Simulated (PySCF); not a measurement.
MP2, SCS-MP2 and SOS-MP2 from spin components

System: C4H13AlN (SMILES CC[N](C)(C)->[AlH2+]), charge +1, singlet, at a GFN2-xTB geometry (such geometries of metal compounds can be far from the true shape). Level: MP2/STO-3G (PySCF). Sums are taken with unrounded values, so a last digit can differ.

The PySCF input:
```python
from pyscf import gto, scf, mp

mol = gto.Mole()
mol.atom = '''
    Al   -1.403979   -0.718322   -0.459460
    H    -2.218074   -1.383080    0.642568
    H    -1.671128   -0.579951   -1.954165
    C    -0.610684    1.910747    0.470174
    C     0.530314    1.196937   -0.235627
    N     0.468762   -0.262524   -0.002141
    C     1.446006   -0.935581   -0.870466
    C     0.696851   -0.608865    1.406109
    H    -1.567956    1.393170    0.247047
    H    -0.481918    1.950668    1.549047
    H    -0.699516    2.931659    0.105200
    H     0.434976    1.354635   -1.318247
    H     1.498764    1.595773    0.084394
    H     1.182593   -0.764447   -1.918277
    H     1.428179   -2.009987   -0.684879
    H     2.457067   -0.563115   -0.691799
    H     1.631035   -0.182195    1.777245
    H    -0.136525   -0.251240    2.019805
    H     0.737967   -1.695456    1.508890
'''
mol.basis = 'sto-3g'
mol.charge = 1
mol.spin = 0
mol.verbose = 4
mol.build()

mf = scf.RHF(mol)
mf.kernel()

pt = mp.MP2(mf)
pt.kernel()
print('E(MP2) = %.10f' % pt.e_tot)
```

It gave an SCF energy of -449.870978 Eh, a same-spin correlation energy of -0.036721 Eh and an opposite-spin one of -0.270510 Eh.

Problem. Work out the MP2, SCS-MP2 (6/5 and 1/3) and SOS-MP2 (1.3 and 0) correlation and total energies.

Solution. MP2: -0.270510 + (-0.036721) = -0.307232 Eh, total -450.178210 Eh, as the program printed. SCS-MP2: 1.2 × (-0.270510) + (-0.036721)/3 = -0.336853 Eh, total -450.207831 Eh. SOS-MP2: 1.3 × (-0.270510) = -0.351663 Eh, total -450.222642 Eh. Opposite spins carry 88 % of the MP2 correlation; same-spin pairs are already kept apart by exchange.
